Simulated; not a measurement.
C2H10BNSi can be A, `CB[SiH](C)N`, or B, `CNB[SiH2]C`.

Isolated molecules relaxed with PBE0-D4/def2-TZVP; ΔE leaves out vibrations. CBS: MP2 limit from def2 TZ/QZ plus the TZ coupled-cluster correction, frozen cores. Functionals use def2-TZVPP. One conformer a species, not always the lowest.

Task: Which is lower in electronic energy at CCSD(T)/CBS, and by how much? (An estimate is asked.)

Result: the program gave: B, by 26.9 kJ/mol.

Task: Give E(B) − E(A) in kJ/mol with BLYP-D4, PBE-D4, MP2/def2-TZVPP, ωB97M-V, CCSD/def2-TZVPP, LDA (SPW92), B2PLYP. (Best estimate.)

Result: the program gave: BLYP-D4 -35.6, PBE-D4 -37.3, MP2/def2-TZVPP -27.7, ωB97M-V -27.1, CCSD/def2-TZVPP -28.8, LDA (SPW92) -46.3, B2PLYP -31.3. None reverses the order clearly.

Task: Does the order hold for the free energy at 298.15 K (harmonic terms from PBE0-D4)? (Estimate.)

Result: Computed: Yes: G(B) − G(A) = -17.0 kJ/mol, for one conformer each. Modes under 60 cm⁻¹, often nearly free rotors, make the harmonic entropy too high.

Largest T1 diagnostic: 0.013.

From PBE to PBE0 (25 % exact exchange), in def2-TZVPP and without D4, E(B) − E(A) moves by +5.5 kJ/mol. In def2-TZVPP, CCSD(T) changes the Hartree–Fock value by −11.2 kJ/mol (the triples alone add −3.2 kJ/mol) and MP2 changes it by −6.9 kJ/mol.

Wall-clock times of runs on species here (15 atoms): BLYP-D4/def2-TZVPP single point (2 runs), 2 to 3.8 s each; PBE0-D4/def2-TZVPP single point (2 runs), 2.7 to 4.4 s each; PBE0-D4/def2-TZVP relaxation (2 runs), 21 to 55 s each; CCSD(T)/def2-TZVPP single point (2 runs), 6.9 to 18 min each. They ran on 4 threads of Arm Neoverse V2 or Intel Xeon Platinum 8581C. The hosts were shared, and the program was a development build.
